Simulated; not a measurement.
Species: B5H8N5, start 2 (charge 0, multiplicity 1).

Method: PBE0-D3(BJ)/def2-SVP run with an electronic-structure code. No frequencies were computed at this level.

Input:
```yaml
crystal:
  periodic: [false, false, false]
  atoms:
    - { symbol: B, position_ang: [-2.488564, -0.747805, 0.003445] }
    - { symbol: N, position_ang: [-2.453266, 0.67176, -0.000263] }
    - { symbol: B, position_ang: [-1.257149, 1.427002, -0.003004] }
    - { symbol: N, position_ang: [-0.001431, 0.736172, -0.00183] }
    - { symbol: B, position_ang: [1.251733, 1.431667, -0.003177] }
    - { symbol: N, position_ang: [2.450716, 0.680877, -0.002077] }
    - { symbol: B, position_ang: [2.491363, -0.738462, -0.000035] }
    - { symbol: N, position_ang: [1.248514, -1.405, 0.001522] }
    - { symbol: B, position_ang: [0.001351, -0.705871, 0.001145] }
    - { symbol: N, position_ang: [-1.243301, -1.409676, 0.003731] }
    - { symbol: H, position_ang: [-3.503173, -1.34001, 0.006069] }
    - { symbol: H, position_ang: [-3.329916, 1.170112, -0.000893] }
    - { symbol: H, position_ang: [-1.298878, 2.600106, -0.00598] }
    - { symbol: H, position_ang: [1.289108, 2.604911, -0.005356] }
    - { symbol: H, position_ang: [3.325224, 1.182981, -0.002947] }
    - { symbol: H, position_ang: [3.508104, -1.326947, 0.000378] }
    - { symbol: H, position_ang: [1.231111, -2.413659, 0.003097] }
    - { symbol: H, position_ang: [-1.221646, -2.418259, 0.006074] }
basis:
  gaussian: { orbitals: def2-svp }
hamiltonian:
  xc: pbe0
  dispersion: d3bj
relax:
  max_steps: 150
```

Output:

```
Functional definition: PBE0
2075 factors; integrals over basis functions are off by at most 4.6e-4 eV
mean field evaluation 1: about -10936.5708 eV, gradient 8.9e1 eV
mean field evaluation 2: about -10924.0921 eV, gradient 1.2e2 eV
mean field evaluation 4: about -10952.5487 eV, gradient 3.5e0 eV
mean field evaluation 8: about -10952.7247 eV, gradient 1.7e-1 eV
mean field evaluation 16: about -10952.7248 eV, gradient 3.9e-5 eV
mean field -10952.72480631 eV, -402.5052126082 hartree, gradient 3.9e-5 eV, S^2 0.000000; 0 other end points of the search recorded, 0 dependent functions left out
reference -10952.72484267 eV, -402.5052139447 hartree; 34, 34 occupied and 146, 146 virtual orbitals, 2075 factors
relax step   1: F+E_penalty+E_count = -10953.16819069 eV  Δ(F+E_penalty+E_count) = +0.000e0 eV  max|allowed force component| = 9.034e-1 eV/Å  Δτ_max = 0.0000 Å  (27 SCF iters, accepted)
these checks for a lower state are left out or cut short: starts, cluster_reference, orbital_swaps, neighbouring_geometries, increment
2075 factors; integrals over basis functions are off by at most 4.7e-4 eV
mean field -10952.80610839 eV, -402.5082004048 hartree, gradient 6.9e-6 eV, S^2 0.000000; 0 other end points of the search recorded, 0 dependent functions left out
reference -10952.80614490 eV, -402.5082017465 hartree; 34, 34 occupied and 146, 146 virtual orbitals, 2075 factors
relax step   2: F+E_penalty+E_count = -10953.24700838 eV  Δ(F+E_penalty+E_count) = -7.882e-2 eV  max|allowed force component| = 2.408e-1 eV/Å  Δτ_max = 0.0351 Å  (31 SCF iters, accepted)
these checks for a lower state are left out or cut short: starts, cluster_reference, orbital_swaps, neighbouring_geometries, increment
2075 factors; integrals over basis functions are off by at most 4.8e-4 eV
mean field -10952.81569377 eV, -402.5085526610 hartree, gradient 6.7e-6 eV, S^2 0.000000; 0 other end points of the search recorded, 0 dependent functions left out
reference -10952.81573029 eV, -402.5085540030 hartree; 34, 34 occupied and 146, 146 virtual orbitals, 2075 factors
relax step   3: F+E_penalty+E_count = -10953.25563294 eV  Δ(F+E_penalty+E_count) = -8.625e-3 eV  max|allowed force component| = 6.729e-2 eV/Å  Δτ_max = 0.0312 Å  (31 SCF iters, accepted)
these checks for a lower state are left out or cut short: starts, cluster_reference, orbital_swaps, neighbouring_geometries, increment
2075 factors; integrals over basis functions are off by at most 4.8e-4 eV
mean field evaluation 32: about -10952.6723 eV, gradient 5.8e-1 eV
mean field -10952.81664227 eV, -402.5085875178 hartree, gradient 1.4e-5 eV, S^2 0.000000; 0 other end points of the search recorded, 0 dependent functions left out
reference -10952.81667881 eV, -402.5085888604 hartree; 34, 34 occupied and 146, 146 virtual orbitals, 2075 factors
relax step   4: F+E_penalty+E_count = -10953.25645042 eV  Δ(F+E_penalty+E_count) = -8.175e-4 eV  max|allowed force component| = 1.637e-2 eV/Å  Δτ_max = 0.0144 Å  (24 SCF iters, accepted)
these checks for a lower state are left out or cut short: starts, cluster_reference, orbital_swaps, neighbouring_geometries, increment
2075 factors; integrals over basis functions are off by at most 4.8e-4 eV
mean field -10952.81665598 eV, -402.5085880216 hartree, gradient 7.7e-5 eV, S^2 0.000000; 0 other end points of the search recorded, 0 dependent functions left out
reference -10952.81669252 eV, -402.5085893642 hartree; 34, 34 occupied and 146, 146 virtual orbitals, 2075 factors
relax step   5: F+E_penalty+E_count = -10953.25647334 eV  Δ(F+E_penalty+E_count) = -2.292e-5 eV  max|allowed force component| = 1.310e-3 eV/Å  Δτ_max = 0.0012 Å  (21 SCF iters, accepted)
2075 factors; integrals over basis functions are off by at most 4.8e-4 eV
mean field -10952.81665598 eV, -402.5085880216 hartree, gradient 7.7e-5 eV, S^2 0.000000; 1 other end points of the search recorded, 0 dependent functions left out
reference -10952.81669252 eV, -402.5085893642 hartree; 34, 34 occupied and 146, 146 virtual orbitals, 2075 factors
Total energy: -10953.25650987 eV, -402.5247523540 hartree
Atom 0 at    -2.503250    -0.744239     0.002834 Å, force    -0.001093     0.000263    -0.000087 eV/Å
Atom 1 at    -2.469110     0.683982     0.000050 Å, force    -0.000016    -0.000006    -0.000107 eV/Å
Atom 2 at    -1.255667     1.427386    -0.002126 Å, force     0.000241     0.001310     0.000083 eV/Å
Atom 3 at    -0.001360     0.716548    -0.001410 Å, force    -0.000033    -0.000821    -0.000135 eV/Å
Atom 4 at     1.250246     1.432124    -0.003699 Å, force    -0.000205     0.001301    -0.000077 eV/Å
Atom 5 at     2.466494     0.693314    -0.002827 Å, force    -0.000036    -0.000013     0.000045 eV/Å
Atom 6 at     2.506036    -0.734767     0.000177 Å, force     0.001133     0.000270     0.000047 eV/Å
Atom 7 at     1.262479    -1.423056     0.002282 Å, force    -0.000701    -0.000307     0.000085 eV/Å
Atom 8 at     0.001389    -0.737375     0.001548 Å, force     0.000016     0.000858    -0.000054 eV/Å
Atom 9 at    -1.257097    -1.427820     0.003571 Å, force     0.000679    -0.000293     0.000020 eV/Å
Atom 10 at    -3.550918    -1.348954     0.004457 Å, force     0.000176    -0.000519     0.000129 eV/Å
Atom 11 at    -3.343692     1.191530    -0.000508 Å, force     0.000549    -0.000253     0.000011 eV/Å
Atom 12 at    -1.277699     2.635859    -0.004524 Å, force     0.000244    -0.000477    -0.000047 eV/Å
Atom 13 at     1.267707     2.640671    -0.006375 Å, force    -0.000248    -0.000473     0.000179 eV/Å
Atom 14 at     3.339149     1.204165    -0.004397 Å, force    -0.000531    -0.000254    -0.000047 eV/Å
Atom 15 at     3.555984    -1.335517     0.000903 Å, force    -0.000177    -0.000519    -0.000035 eV/Å
Atom 16 at     1.277502    -2.434569     0.004412 Å, force     0.000069    -0.000027    -0.000046 eV/Å
Atom 17 at    -1.268293    -2.439383     0.005531 Å, force    -0.000066    -0.000040     0.000035 eV/Å
Dipole moment:     0.000614    -0.326016     0.000655 e Å
```

Cost: very roughly 100 core-seconds.
